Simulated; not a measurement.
Relaxation of a periodic cell of 23 atoms, GeB9H4N9 (surface hBN monolayer, adsorbate GeH4), to a largest force component of 0.03 eV/Å in at most 60 steps.

The calculation used DFT PBEsol, scalar-relativistic, plane waves, PAW. Settings: PAW set soft_1, cutoff 420 eV, k mesh 2x2x1, gaussian smearing 0.02 eV, no spin polarisation.

```xyz
23
Lattice="7.5300 0.0000 0.0000 -3.7650 6.5212 0.0000 0.0000 0.0000 12.0000" Properties=species:S:1:pos:R:3
B 0.000 0.000 1.000
N 1.255 0.725 1.000
B -1.255 2.174 1.000
N 0.000 2.898 1.000
B -2.510 4.347 1.000
N -1.255 5.072 1.000
B 2.510 0.000 1.000
N 3.765 0.725 1.000
B 1.255 2.174 1.000
N 2.510 2.898 1.000
B 0.000 4.347 1.000
N 1.255 5.072 1.000
B 5.020 0.000 1.000
N 6.275 0.725 1.000
B 3.765 2.174 1.000
N 5.020 2.898 1.000
B 2.510 4.347 1.000
N 3.765 5.072 1.000
Ge -0.418 3.140 2.880
H -2.092 1.208 1.410
H -1.851 3.297 3.589
H 0.162 1.820 3.589
H -0.418 3.140 4.610
```

**Question.** Where does it end, and by what steps?

**Answer.** The forces met the threshold. The force dipped under the threshold on the way, but the program's further checks kept it going. Limits of this set-up: slab without dipole correction, no dispersion correction for a molecule that may bind weakly, PAW files made for another functional. After 20 steps the energy has fallen by 8.301 eV; H23 moved furthest, 2.42 Å. Parted: B3–Ge19 (2.27 → 3.56 Å), N4–Ge19 (1.94 → 2.97 Å).

```csv
step,energy less start (eV),largest force component (eV/Å),accepted
0,0.0000,7.938,yes
1,-2.8663,5.768,yes
2,-4.9352,3.592,yes
3,-6.2350,1.985,yes
4,-6.9456,2.222,yes
5,-7.3671,1.917,yes
6,-7.6552,1.627,yes
7,-7.9221,1.398,yes
8,-8.1043,0.476,yes
9,-8.1590,0.306,yes
10,-8.1960,0.257,yes
11,-8.2162,0.316,yes
12,-8.2407,0.198,yes
13,-8.2650,0.082,yes
14,-8.2773,0.126,yes
15,-8.2880,0.153,yes
16,-8.2947,0.155,yes
17,-8.2983,0.105,yes
18,-8.3009,0.049,yes
19,-8.3014,0.029,yes
20,-8.3015,0.010,yes
```

```xyz
23
Lattice="7.5300 0.0000 0.0000 -3.7650 6.5212 0.0000 0.0000 0.0000 12.0000" Properties=species:S:1:pos:R:3
B -0.093 -0.266 0.814
N 1.108 0.487 0.748
B -1.390 2.005 0.894
N -0.146 2.650 0.909
B -2.641 4.126 0.803
N -1.416 4.845 0.882
B 2.359 -0.256 0.804
N 3.615 0.489 0.860
B 1.099 1.944 0.836
N 2.361 2.664 0.858
B -0.156 4.117 1.341
N 1.120 4.843 0.916
B 4.822 -0.279 0.899
N 6.134 0.486 1.116
B 3.614 1.941 0.859
N 4.872 2.666 0.856
B 2.353 4.118 0.839
N 3.620 4.838 0.749
Ge -0.152 4.099 3.498
H -1.366 0.473 2.160
H -1.363 3.356 4.135
H 1.087 3.403 4.132
H -0.172 5.504 4.169
```

The run took 3.6 min on 1 thread of Arm Neoverse V1 (shared host), peak memory 0.77 GiB.
